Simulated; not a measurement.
Basis sets compared for Co(NCS)2(py)2 (C12H10CoN4S2). Total charge 0; quartet. Geometry PBE-D4/def2-SVP. The program on 2 threads of AMD EPYC 7R13 on a shared host and a share (18 GiB) of an NVIDIA H100 80GB HBM3; times are rough, and most runs start from earlier orbitals.

```xyz
29

Co   -1.1307    0.7101    0.0400
N    -2.6706   -0.3665    0.1172
C    -3.7060   -0.9841    0.1512
S    -5.0672   -1.8373    0.1953
N    -0.8307    2.5654    0.0014
C    -0.7057    3.7648   -0.0239
S    -0.5037    5.3585   -0.0583
N    -0.1795    0.0479   -1.6181
C    -0.4995   -1.1492   -2.1620
C     0.1159   -1.6284   -3.3227
C     1.0972   -0.8428   -3.9461
C     1.4203    0.4017   -3.3839
C     0.7598    0.8124   -2.2218
H    -1.2880   -1.7159   -1.6419
H    -0.1800   -2.6061   -3.7302
H     1.5974   -1.1919   -4.8619
H     2.1747    1.0586   -3.8408
H     0.9619    1.7861   -1.7479
N    -0.0456    0.0922    1.6313
C     0.9195    0.8836    2.1545
C     1.6720    0.5022    3.2697
C     1.4188   -0.7416    3.8681
C     0.4114   -1.5557    3.3279
C    -0.2990   -1.1039    2.2114
H     1.0640    1.8553    1.6563
H     2.4436    1.1807    3.6621
H     1.9928   -1.0683    4.7483
H     0.1680   -2.5341    3.7673
H    -1.1111   -1.6938    1.7573
```

Single mean-field runs in def2-TZVP are fitted with def2-universal-jkfit.

Binding counts from free atoms (Co quartet, N quartet, C triplet, S triplet, H doublet) in the same basis, without a counterpoise term.

```csv
level,functions,energy (Eh),HOMO (eV),LUMO (eV),binding per atom (eV),wall time
PBE-D4/def2-SVP,341,-2859.2984,-4.28,-3.65,5.22,12 s
PBE0-D4/def2-SVP,341,-2859.3869,-5.71,-2.22,5.04,15 s
```

(1) Estimate the rows for PBE-D4/def2-TZVP, PBE0-D4/def2-TZVP (with forces).

Answers

(1) 
| level | functions | energy (Eh) | HOMO (eV) | LUMO (eV) | binding per atom (eV) | wall time |
| --- | --- | --- | --- | --- | --- | --- |
| PBE-D4/def2-TZVP | 675 | -2860.5006 | -4.49 | -3.87 | 5.13 | 18 s |
| PBE0-D4/def2-TZVP (with forces) | 675 | -2860.5759 | -5.89 | -2.29 | 4.96 | 33 s |
